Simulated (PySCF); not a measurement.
Geometries of 3 isomers of C4H5F3, from PBE0-D3(BJ)/def2-SVP geometry optimisation, gas phase in PySCF 2.14.0. One conformer each, no zero-point energy, no frequencies.

Question: Which isomer lies lowest at this level?
A.
```xyz
12
angstrom
C     -1.980    0.384    0.210
C     -0.797   -0.114    0.565
C      0.266   -0.539   -0.396
C      1.589    0.148   -0.156
F      2.508   -0.266   -1.032
F      2.059   -0.113    1.071
F      1.489    1.473   -0.272
H     -2.722    0.666    0.962
H     -2.251    0.529   -0.840
H     -0.559   -0.241    1.627
H      0.462   -1.621   -0.309
H     -0.027   -0.335   -1.437
```
B.
```xyz
12
angstrom
C      1.296    0.550   -0.524
C      0.329   -0.320    0.212
F      0.935   -1.287    0.949
C     -1.019   -0.713   -0.382
C     -0.938    0.210    0.779
F     -1.343   -0.209    1.976
F     -1.235    1.505    0.609
H      2.000    1.011    0.183
H      0.768    1.350   -1.059
H      1.866   -0.048   -1.251
H     -1.294   -0.307   -1.358
H     -1.355   -1.729   -0.160
```
C.
```xyz
12
angstrom
F      2.972    0.606    0.776
C      1.910    0.446   -0.003
C      0.847   -0.259    0.367
C     -0.344   -0.447   -0.514
C     -1.621    0.082    0.101
F     -1.870   -0.553    1.271
F     -1.508    1.401    0.366
H      2.015    0.953   -0.969
H      0.839   -0.718    1.360
H     -0.507   -1.518   -0.723
H     -0.202    0.053   -1.485
H     -2.497   -0.063   -0.557
```

Answer: A. That is `C=CCC(F)(F)F`, 14.9 kcal/mol below the next.

| SMILES | atoms numbered as above | E (Eh) | relative (kcal/mol) | relative (kJ/mol) | dipole (D) |
| --- | --- | --- | --- | --- | --- |
| C=CCC(F)(F)F | [CH2:1]=[CH:2][CH2:3][C:4]([F:5])([F:6])[F:7] | -454.15349 | 0.0 | 0.0 | 2.07 |
| F/C=C/CC(F)F | [F:1]/[CH:2]=[CH:3]/[CH2:4][CH:5]([F:6])[F:7] | -454.12971 | 14.9 | 62.4 | 2.75 |
| C[C@]1(F)CC1(F)F | [CH3:1][C@:2]1([F:3])[CH2:4][C:5]1([F:6])[F:7] | -454.11955 | 21.3 | 89.1 | 2.24 |

As drawn, the lowest has a C=C bond outside aromatic rings, which the highest lacks; the highest has a three-membered ring, which the lowest lacks.

Cost: 3 timed runs behind this (PBE0-D3(BJ)/def2-SVP geometry optimisation; inputs of 12 atoms) took 35 to 44 s of wall time each, on one thread of Arm Neoverse V1 or Arm Neoverse V2 (where recorded). Some hosts were shared with other jobs.
